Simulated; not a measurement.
Q: These are the eigenvalues of the occupied orbitals of an atom or ion with whole-number occupations (eV). Calculated with a radial shooting solver on a logarithmic mesh with Libxc functionals: scalar-relativistic Kohn-Sham, TASK exchange with Perdew-Wang LDA correlation, spin-polarised, spherical densities, finite nucleus; meta-GGA in the generalised Kohn-Sham scheme; Fermi nuclear charge, rms radius of each element as measured or else 0.836 A^(1/3) + 0.57 fm.

| orbital | eigenvalue |
|---|---|
| 1s down | -128867.5 |
| 1s up | -128867.5 |
| 2s up | -24553.83 |
| 2s down | -24553.82 |
| 2p up | -20095.15 |
| 2p down | -20095.14 |
| 3s up | -6311.758 |
| 3s down | -6310.772 |
| 3p up | -5083.504 |
| 3p down | -5082.454 |
| 3d up | -4081.048 |
| 3d down | -4080.217 |
| 4s up | -1666.250 |
| 4s down | -1665.653 |
| 4p up | -1264.022 |
| 4p down | -1263.546 |
| 4d up | -881.1426 |
| 4d down | -880.5875 |
| 4f up | -483.7495 |
| 4f down | -482.7654 |
| 5s up | -390.2307 |
| 5s down | -387.5064 |
| 5p up | -263.1045 |
| 5p down | -259.3291 |
| 5d up | -134.5908 |
| 5d down | -129.6973 |
| 6s up | -70.9100 |
| 6s down | -66.3157 |
| 6p up | -39.9045 |
| 6p down | -36.5137 |
| 5f up | -17.9864 |
| 5f down | -12.6683 |

Which element is it, and in what charge state? The configuration may be excited. Open shells, if any, are filled with parallel spins first.

A: Z = 96, curium, charge +2: Cm2+ in [Rn] 5f8. The list shows which subshells hold electrons but not how many an open one holds; the 1s level, -4735.8 hartree, gives Z - s = 97.3 by -(Z - s)^2/2, which with screening and relativity narrows Z to a few neighbours, and the depths of the outer levels then fix element, charge and occupations together.

The run behind this took 0.34 s of wall time on one thread of Arm Neoverse V2. The host was shared with other jobs.
